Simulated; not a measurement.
All-electron atom: the protactinium ion Pa89+ in [He] (the NIST ground configuration).

All-electron calculation, scalar-relativistic Kohn-Sham, exchange-only LDA, spin-polarised, spherical densities, point nucleus. Program: a radial shooting solver on a logarithmic mesh with Libxc functionals.

Energy parts (eV):
part                  energy
total             -255722.20
kinetic            341402.87
electron-nucleus  -599266.06
Hartree              3784.97
exchange            -1643.98

Orbitals (lengths in bohr, moments of r in powers of bohr):
orbital,occ.,eigenvalue (eV),<1/r>
1s,2,-126242.6,121.0

The highest occupied level is 1s at -126243 eV. The density falls to 0.001 e/bohr^3 at r = 0.10 bohr. For comparison, the ionisation energy in NIST's Atomic Spectra Database is 126305 eV (theoretical). In exact Kohn-Sham theory the highest level is minus the ionisation energy, but local and semilocal functionals leave it too shallow, through self-interaction and a potential that decays too fast; potentials with the right tail come closer.

Beside tabulated values, note that scalar-relativistic runs lack spin-orbit coupling.

Timing: the run behind this took 0.04 s on one thread (processor not recorded).
